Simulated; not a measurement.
Computed with an electronic-structure code on PBE0-D4/def2-TZVP structures; ΔE is electronic, products minus reactants. CCSD(T)/CBS adds triple-zeta CCSD(T) − MP2 to the extrapolated MP2 energy (def2 sets, frozen cores). DFT in def2-TZVPP. Each species was taken in one conformer, which may not be the lowest.

`CO[SiH](O)O[SiH2]O` + `C[SiH](O)F` → `O[SiH2]C[SiH](O)F` + `CO[SiH](O)O`  (formal exchange of groups at the Si–O bond)

`CO[SiH](O)O[SiH2]O`:

Z-matrix (Å, degrees):
```
C
O 1 1.415
H 1 1.095 2 111.1
H 1 1.093 2 111.0 3 -121.5
H 1 1.091 2 108.2 3 119.0
Si 2 1.638 1 123.7 3 63.7
O 6 1.618 2 106.1 1 172.6
O 6 1.633 2 106.4 1 51.7
H 6 1.478 2 112.0 1 -68.5
Si 7 1.647 6 136.4 2 -7.8
H 8 0.958 6 118.8 2 -169.4
O 10 1.634 7 110.1 6 30.8
H 10 1.485 7 107.5 6 -91.3
H 10 1.478 7 108.8 6 148.7
H 12 0.964 10 114.1 7 -34.3
```

`C[SiH](O)F`:

Cartesian coordinates in Å:
```
C 1.086 -0.262 -0.294
Si -0.504 0.541 0.208
O -1.822 -0.344 -0.180
F -0.444 0.754 1.794
H 1.937 0.366 -0.020
H 1.113 -0.420 -1.375
H 1.215 -1.231 0.196
H -0.724 1.862 -0.412
H -1.857 -1.265 0.082
```

`O[SiH2]C[SiH](O)F`:

```xyz
13

O    -1.077    0.215   -1.522
Si    0.370   -0.585   -1.317
C     1.074    0.079    0.268
Si   -0.173    0.269    1.636
O    -1.426    1.187    1.156
F    -0.656   -1.209    2.020
H    -1.604    0.004   -2.294
H     1.256   -0.317   -2.483
H     0.137   -2.051   -1.236
H     1.519    1.061    0.074
H     1.880   -0.585    0.600
H     0.372    0.870    2.869
H    -1.671    1.062    0.229
```

`CO[SiH](O)O`:

Cartesian coordinates in Å:
```
C -0.722 -1.500 0.544
O -0.771 -0.241 -0.089
Si 0.553 0.641 -0.466
O 1.399 1.167 0.825
O -0.002 1.933 -1.298
H -0.008 -2.172 0.053
H -0.440 -1.402 1.596
H -1.714 -1.952 0.488
H 1.507 -0.195 -1.223
H 1.036 1.902 1.322
H -0.838 1.820 -1.752
```

```
         level  ΔE (kJ/mol)
       PBE0-D4         99.3
       ωB97X-V        107.1
MP2/def2-QZVPP        109.6
  HF/CBS(def2)        133.1
```

Question: What does CCSD(T)/CBS give? (Estimate.)

Answer: the program gave: +108.9 kJ/mol. The listed levels differ from it by -9.6, -1.8, 0.7, 24.2 kJ/mol.

Largest T1 diagnostic among the species: 0.012.

In def2-TZVPP, CCSD(T) changes the Hartree–Fock value by −21.6 kJ/mol (the triples alone add −3.0 kJ/mol) and MP2 changes it by −21.7 kJ/mol. From PBE to PBE0 (25 % exact exchange), in def2-TZVPP and without D4, ΔE moves by +4.7 kJ/mol.

CCSD(T)/CBS has its own doubt, a few kJ/mol and more with outer-core shells, so smaller differences from it don't rank the levels.

Wall times of runs on species here (9 to 15 atoms): PBE0-D4/def2-TZVPP single point (4 runs), 2.1 to 4.8 s each on 2 to 4 threads, plus one NVIDIA H100 GPU for 2 of the runs; MP2/def2-QZVPP single point (4 runs), 6 to 20 s each on 2 to 4 threads, plus one NVIDIA H100 GPU for 2 of the runs; CCSD(T)/def2-TZVPP single point (4 runs), 8.5 s to 1.7 min each on 2 to 4 threads, plus one NVIDIA H100 GPU for 2 of the runs; PBE0-D4/def2-TZVP vibrational analysis (2 runs), 1.8 to 2.6 min each on 2 to 4 threads. The processor was AMD EPYC 7R13 (where recorded). Some hosts and some GPUs were shared, so the times are rough. The program was a development build.
